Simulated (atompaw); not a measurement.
# Before and after: PAW (atompaw) potential for americium

* Element: americium
* Generator: atompaw 4.2.0.5
* Type: PAW
* Functional: PBE
* Relativity: scalar-relativistic
* Frozen core: [Xe] 4f14 5d10 5f7
* Valence charge: 10
* Reference configuration: 6s2 6p6 6d0 7s2 7p0
* Partial waves: 6s (bound): rc 1.90 bohr; 7s (bound): rc 3.00 bohr; 6p (bound): rc 2.30 bohr; 7p (bound, empty): rc 3.00 bohr; 6d (bound, empty): rc 3.00 bohr; 6d channel at 0.6 Ry: rc 3.00 bohr
* Local potential: ultrasoft scheme with l = 3 at 0 Ry, radius 2.35 bohr
* Core correction: smooth core density matched at 2.50 bohr
* Augmentation charge: besselshape compensation charge, radius 2.90 bohr; PAW radius 3.00 bohr; waves and projectors: custom polynom gramschmidtortho

Change: all radii scaled by about 0.87 (s 1.64, p 2.00, d 2.60 bohr); local potential ultrasoft scheme with l = 3 at 0 Ry, radius 2.04 bohr; augmentation besselshape compensation charge, radius 2.52 bohr; PAW radius 2.60 bohr; waves and projectors: custom polynom gramschmidtortho; core correction smooth core density matched at 2.16 bohr.

Cutoffs: the cutoffs (Ry, on a coarse ladder) from which the occupation-weighted sum of valence levels, in a spherical-Bessel basis at the reference potential, stays within 10 and 1 mRy of its value at 400 Ry; they do not see the model core or the augmentation charge, which bear on the density cutoff.

Question: What does the change do?

Answer: The potential gets harder (18 Ry and 25 Ry → 35 Ry and 40 Ry); the bound ghosts move from d, p, s to f, p, s. A smaller radius makes the pseudo-wave follow the all-electron one further in, where it bends more sharply, so more plane waves are needed.

```tsv
quantity	base	changed
cutoff, loose	18 Ry	35 Ry
cutoff, tight	25 Ry	40 Ry
loose cutoff by channel (10 mRy a level)	s 10 Ry, p 12 Ry	s 15 Ry, p 12 Ry
bound ghosts	s, p, d	s, p, f
lowest overlap eigenvalue by channel	s 0.21, p 0.21, d 0.69	s 0.44, p 0.76, d 0.97
```

 A true bound ghost makes a file unfit for plane-wave use even where its test errors are small: the radial tests pick states by their node count and pass the ghost by. The cutoffs see the waves, projectors and local potential, not the compensation charge or the core.

Run times: of two timed runs behind this, the shorter took 23 s of wall time and the longer 24 s, on one thread (processor not recorded).
